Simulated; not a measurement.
A made-up structure of C$_{2}$H$_{5}$NSi, singlet:

```json
{"atom": "C1", "x (Å)": "-0.1948", "y (Å)": "1.3459", "z (Å)": "-1.0162"}
{"atom": "C2", "x (Å)": "-0.0783", "y (Å)": "0.3480", "z (Å)": "-0.1511"}
{"atom": "N3", "x (Å)": "0.9063", "y (Å)": "-0.1436", "z (Å)": "0.7137"}
{"atom": "Si4", "x (Å)": "-0.4422", "y (Å)": "-1.2064", "z (Å)": "0.7013"}
{"atom": "H5", "x (Å)": "-1.1132", "y (Å)": "1.4839", "z (Å)": "-1.5698"}
{"atom": "H6", "x (Å)": "0.6139", "y (Å)": "2.0503", "z (Å)": "-1.1862"}
{"atom": "H7", "x (Å)": "1.9034", "y (Å)": "-0.0616", "z (Å)": "0.5921"}
{"atom": "H8", "x (Å)": "1.6378", "y (Å)": "-0.7151", "z (Å)": "1.1365"}
{"atom": "H9", "x (Å)": "-1.2180", "y (Å)": "-1.3285", "z (Å)": "1.9550"}
```

It is relaxed with PBE-D4/def2-SVP and then PBE0-D4/def2-TZVP. Atoms count as bonded within 1.22 times the sum of their covalent radii (H–H: 0.88 Å). The end point is not checked to be a true minimum.

Task: Does its bonding change? (A judgement: the text doesn't fix the answer.)

Result: By the calculation: No: no bond forms or breaks.

Where it ends: The first stage lowers the energy by 5.76 eV in 19 steps. It ends as C₂H₅NSi ([CH2][C]1[NH2][SiH]1):
```xyz
9
angstrom
C -0.1879 1.2881 -0.8172
C -0.0987 0.1465 -0.1599
N 1.0676 -0.2806 0.6302
Si -0.4192 -1.6094 0.3751
H -1.0740 1.5143 -1.3985
H 0.6017 2.0352 -0.7998
H 1.9402 -0.3643 0.1248
H 1.1878 0.2028 1.5101
H -1.0026 -1.1599 1.7105
```

Labels in which every atom is bracketed show which atoms are joined, not bond orders.

For scale, one of the runs: PBE0-D4/def2-TZVP relaxation, 160 basis functions, launched by `dft run in.yaml --threads 2 --pin off --events-out ev --progress --plain --max-ram 4352MiB`. Hardware: 2 CPU threads of an Arm Neoverse V2, shared host. Wall time about 36 s.
